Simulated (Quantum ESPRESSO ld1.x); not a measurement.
ld1.x (Quantum ESPRESSO 7.5) input

```
 &input
    atom='Pa',
    iswitch=1,
    rel=1,
    lsd=1,
    dft='SLA-VWN',
    config='[Ar] 3d10 4s2 4p1 5s0 4d0',
    verbosity='high',
    prefix='ld1',
    max_out_wfc=37,
    file_charge='ld1.rho',
 /
```

Command: `OMP_NUM_THREADS=1 ld1.x < ld1.in > ld1.out`

It prints (banner and zero overlaps left out):

```
     Program LD1 v.7.5 starts

     --------------------------- All-electron run ----------------------------

     scalar relativistic calculation

     atomic number is 91.00
     dft =SLA-VWN   lsd =1 sic =0 latt =0  beta=0.20 tr2=1.0E-14
     Exchange-correlation= SLA-VWN
                           (   1   2   0   0   0   0   0)
     mesh =2141 r(mesh) = 100.39782 a.u. xmin = -8.00 dx = 0.00800
     1 Ry =  13.60569312 eV, c = 137.03599908

     n l     nl                  e(Ry)          e(Ha)          e(eV)
     1 0     1S 1( 1.00)   -8570.665765894   -4285.332882947-116609.8482705
     2 0     2S 1( 1.00)   -1809.116173803    -904.558086901 -24614.2794846
     2 1     2P 1( 3.00)   -1552.427936383    -776.213968191 -21121.8580980
     3 0     3S 1( 1.00)    -638.409521577    -319.204760789  -8686.0040374
     3 1     3P 1( 3.00)    -566.163357307    -283.081678654  -7703.0448970
     3 2     3D 1( 5.00)    -505.536000055    -252.768000028  -6878.1676794
     4 0     4S 1( 1.00)    -315.083945272    -157.541972636  -4286.9354674
     4 1     4P 1( 1.00)    -287.759626424    -143.879813212  -3915.1691703
     5 0     5S 1( 0.00)    -187.229976233     -93.614988117  -2547.3936001
     4 2     4D 1( 0.00)    -263.656600580    -131.828300290  -3587.2307973
     1 0     1S 2( 1.00)   -8570.546743838   -4285.273371919-116608.2288929
     2 0     2S 2( 1.00)   -1809.042925713    -904.521462857 -24613.2828936
     2 1     2P 2( 3.00)   -1552.330601289    -776.165300644 -21120.5337866
     3 0     3S 2( 1.00)    -638.297133071    -319.148566535  -8684.4749139
     3 1     3P 2( 3.00)    -566.036922513    -283.018461257  -7701.3246640
     3 2     3D 2( 5.00)    -505.423212943    -252.711606472  -6876.6331325
     4 0     4S 2( 1.00)    -314.540015736    -157.270007868  -4279.5349290
     4 1     4P 2( 0.00)    -287.206952772    -143.603476386  -3907.6496622
     5 0     5S 2( 0.00)    -186.932063848     -93.466031924  -2543.3402956
     4 2     4D 2( 0.00)    -263.130637669    -131.565318835  -3580.0747074

     final scf error:  4.5E-15 reached in  18 iterations

     Etot =  -48342.349152 Ry,  -24171.174576 Ha, -657731.167405 eV
     Total magnetization:    1.00 Bohr mag.

     Ekin =   57599.700856 Ry,   28799.850428 Ha,  783683.853818 eV
     Encl = -113154.413274 Ry,  -56577.206637 Ha,-1539544.222522 eV
     Eh   =    7825.369036 Ry,    3912.684518 Ha,  106469.569679 eV
     Exc  =    -613.005769 Ry,    -306.502885 Ha,   -8340.368381 eV
```

Run on one thread of a shared host, so times are rough (Intel(R) Xeon(R) Processor @ 2.60GHz): 0.68 s of CPU time, 0.73 s wall, 18 iterations on 2141 mesh points.
